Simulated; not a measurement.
Consider the substitution at a C–C bond: `CC(C)C(N)=O` + `OB(O)F` → `COB(O)F` + `CCC(N)=O`.

Calculated with an electronic-structure code (gas phase, PBE0-D4/def2-TZVP geometries, no zero-point term in ΔE). CCSD(T)/CBS adds triple-zeta CCSD(T) − MP2 to the extrapolated MP2 energy (def2 sets, frozen cores). DFT in def2-TZVPP. Each species was taken in one conformer, which may not be the lowest.

CCSD(T)/CBS gives +0.63 eV.

(1) Another level gave +0.62 eV. Which?
A. CAM-B3LYP/def2-TZVPP
B. B2PLYP/def2-TZVPP
C. BLYP/def2-TZVPP
D. SCS-MP2/def2-TZVPP

Largest T1 diagnostic among the species: 0.013.

Answers

(1) D. SCS-MP2/def2-TZVPP 0.62, B2PLYP 0.55, CAM-B3LYP 0.49, BLYP 0.45 eV.

In def2-TZVPP, CCSD(T) changes the Hartree–Fock value by +0.17 eV (the triples alone add +0.02 eV) and MP2 changes it by +0.24 eV. At CCSD(T), def2-SVP lies −0.04 eV from the extrapolated value and def2-TZVPP −0.01 eV. Leaving LDA and LC-ωPBE aside and taking each functional with its dispersion term where it has one, the values, not all of them listed here, spread over 0.11 eV, from BLYP-D4 to PBE-QIDH. LDA lies +0.05 eV from PBE without D4.

CCSD(T)/CBS has its own doubt, a few kJ/mol and more with outer-core shells, so smaller differences from it don't rank the levels.

Wall-clock times of runs on species here: PBE0-D4/def2-TZVP vibrational analysis (4 runs), 36 s to 2.7 min each. They ran on 2 to 4 threads of AMD EPYC 7R13 or Arm Neoverse V1 (where recorded), plus one NVIDIA H100 GPU for one of the runs. Some shared hosts and GPUs; development build.
